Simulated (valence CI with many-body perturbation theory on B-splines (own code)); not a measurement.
# Sg73+: input, log and results

Computed by valence CI with perturbative core correlation (CI+MBPT): five valence electrons over a frozen Dirac-Fock core [Ar] 3d10, radial functions for each j: 6 s, 6 p, 5 d, 3 f, 1 g, with the one-electron correlation potential Σ1 (screened to all orders), the two-electron term Σ2, the three-electron term Σ3, Breit, model QED; selected single and double excitations, second order for the rest, scaled by the run's own slope (own B-spline code, finite nucleus).

Command, and the settings that its task file holds:

```sh
python run_cv.py task.json out
```

```
atom Sg  Z=106  mass_number=269  rms_radius_fm=5.9666
core [Ar] 3d10
valence 4s2 4p3
avg = 1
basis = S
breit = 1
cap = 10000
capref = 1200
cscale = 1
de = 0.0
dress = 0
eps = 2e-08
extrap = 1
h = 1.1
hh = 1
l2 = 3
lcore = 6
maxit = 60
n2 = 5
natural = 1
nlev = 21
nno = [3, 3, 3, 2, 1]
nroot = 26
nsp = [3, 3, 2, 1, 0]
pt2 = 1
qed = 1
rpa = 1
s1 = 1
s2 = 1
s3 = 1
screen = 1
tol = 2e-05
whole = 1
```

It took 22 s on 1 thread of Intel(R) Xeon(R) 6975P-C (Granite Rapids), on a shared host.

Log. The first blocks belong to the next ion, which gives the ionisation energy. Fields: 2J, parity (1 odd), roots, reference size, generating configurations, candidates as configurations/state functions, variational space P, stored matrix elements, Davidson steps; e2 is the range of second-order energies in hartree. The first line gives the box (bohr), its intervals, the orbitals and the steps of their self-consistent field. Window is the range of levels sought, series limit the energy at which the first omitted orbital would enter, core excitation an estimate of the first excitation out of the core, left out the lowest levels not solved, and shifts from estimates the range by which levels moved from their first estimate, all in cm⁻¹.

```
rmax 1.5 intervals 29 orbitals 36 references ['4s2 4p3', '4s2 4p2 4d', '4s 4p4', '4s2 4p2 4f', '4s2 4p 4d2'] scf 3 t 0.4
2J=0 par=0 roots 2 ref 22 generators 5 cand 2465/3814 P 717/999 nnz 0 it 0
2J=0 par=0 roots 2 ref 22 generators 8 cand 2463/4107 P 1157/1706 nnz 0 it 5
   second order: generators 11 cand 3625/6628 e2 -0.00002 -0.00001
reference levels 478, estimated 88, window 8812769 1/cm; series limit 20491630, core excitation 29631421
2J=3 par=1 roots 4 ref 38 generators 8 cand 6421/55378 P 920/3544 nnz 1.3e+06 it 4
2J=3 par=1 roots 4 ref 38 generators 17 cand 9508/99464 P 2016/10000 nnz 9.7e+06 it 5
   second order: generators 25 cand 10536/125990 e2 -0.00079 -0.00012
2J=3 par=0 roots 7 ref 72 generators 10 cand 6942/60468 P 901/3583 nnz 1.4e+06 it 5
2J=3 par=0 roots 7 ref 72 generators 25 cand 11840/129074 P 2034/9997 nnz 8.4e+06 it 9
   second order: generators 36 cand 12676/154260 e2 -0.00174 -0.00042
2J=5 par=0 roots 7 ref 80 generators 9 cand 6746/66325 P 841/3585 nnz 1.4e+06 it 5
2J=5 par=0 roots 7 ref 80 generators 28 cand 13470/183173 P 1938/9996 nnz 8.6e+06 it 9
   second order: generators 37 cand 13087/196590 e2 -0.00202 -0.00096
2J=5 par=1 roots 4 ref 39 generators 7 cand 6288/56798 P 814/3536 nnz 1.4e+06 it 4
2J=5 par=1 roots 4 ref 39 generators 18 cand 9685/127184 P 1858/10000 nnz 9.2e+06 it 5
   second order: generators 31 cand 13688/210077 e2 -0.00108 -0.00053
2J=1 par=1 roots 3 ref 23 generators 7 cand 5387/27683 P 1157/3528 nnz 1.2e+06 it 4
2J=1 par=1 roots 3 ref 23 generators 13 cand 8042/51687 P 2710/9997 nnz 8.3e+06 it 5
   second order: generators 26 cand 9813/69714 e2 -0.00011 -0.00005
2J=7 par=1 roots 2 ref 31 generators 4 cand 4527/43929 P 833/3531 nnz 1.4e+06 it 5
2J=7 par=1 roots 2 ref 31 generators 11 cand 9499/126333 P 1756/9994 nnz 1e+07 it 5
   second order: generators 26 cand 14001/229474 e2 -0.00053 -0.00015
2J=1 par=0 roots 5 ref 43 generators 9 cand 7229/40078 P 1171/3555 nnz 1.2e+06 it 4
2J=1 par=0 roots 5 ref 43 generators 21 cand 10649/68010 P 2690/9995 nnz 7.6e+06 it 5
   second order: generators 32 cand 11017/75750 e2 -0.00048 -0.00017
2J=7 par=0 roots 4 ref 65 generators 10 cand 8775/103832 P 744/3580 nnz 1.5e+06 it 4
2J=7 par=0 roots 4 ref 65 generators 16 cand 11262/161401 P 1674/9995 nnz 9.4e+06 it 5
   second order: generators 31 cand 13016/209923 e2 -0.00322 -0.00107
2J=9 par=0 roots 2 ref 43 generators 6 cand 6320/68510 P 842/3557 nnz 1.5e+06 it 5
2J=9 par=0 roots 2 ref 43 generators 14 cand 9387/115251 P 1821/9999 nnz 9.3e+06 it 5
   second order: generators 26 cand 11619/167972 e2 -0.00140 -0.00061
left out: unestimated 12749289, estimated 9912586, shifts from estimates -117 to 5
operators 0.9
```

The Davidson iterations converged. The settings are bad on purpose, so the numbers may not be properties of the ion.

No measured spectrum was set against this ion. As an estimate, large intervals hold to a few tenths of a per cent, small ones and those within an open d or f shell to about a per cent. Among the levels kept, up to 440 cm⁻¹ of a level comes from second order outside the variational space, and about a tenth of that is noise between levels of different J, which matters for small intervals.

```
Valence energy                            : -1194.947 hartree
Ionisation energy                         : 5681 eV (NIST: 5680 ± 90 eV (theoretical))
Reference configurations for the orbitals : 4s2 4p3, 4s2 4p2 4d, 4s 4p4, 4s2 4p2 4f, 4s2 4p 4d2
Radial orbitals                           : 36
Box radius                                : 1.549 bohr
Largest variational space                 : 10000
Lowest levels                             : (4s^2 4p1/2^2 4p3/2) J=3/2 0.00, (4s^2 4p1/2^2 4d3/2) J=3/2 2211.9, (4s^2 4p1/2^2 4d5/2) J=5/2 3359.7, (4s^2 4p1/2 4p3/2^2) J=3/2 5453.5, (4s^2 4p1/2 4p3/2^2) J=5/2 5514.2, (4s^2 4p1/2 4p3/2^2) J=1/2 5614.6, (4s^2 4p1/2^2 4f5/2) J=5/2 5745.9, (4s^2 4p1/2^2 4f7/2) J=7/2 6103.1, (4s 4p1/2^2 4p3/2^2) J=5/2 7016.9, (4s 4p1/2^2 4p3/2^2) J=1/2 7223.1, (4s 4p1/2^2 4p3/2^2) J=3/2 7236.5, (4s^2 4p1/2 4p3/2 4d3/2) J=5/2 [a] 7647.0, (4s^2 4p1/2 4p3/2 4d3/2) J=3/2 [a] 7661.0, (4s^2 4p1/2 4p3/2 4d3/2) J=1/2 [a] 7661.3 × 10³ cm⁻¹
```

Levels are named by their leading jj configuration (3d3/2^4 stands for four electrons in 3d with j = 3/2), which in mixed levels can hold well under half, so a name can repeat and another be missing. Letters in brackets count levels of one name in rising energy.
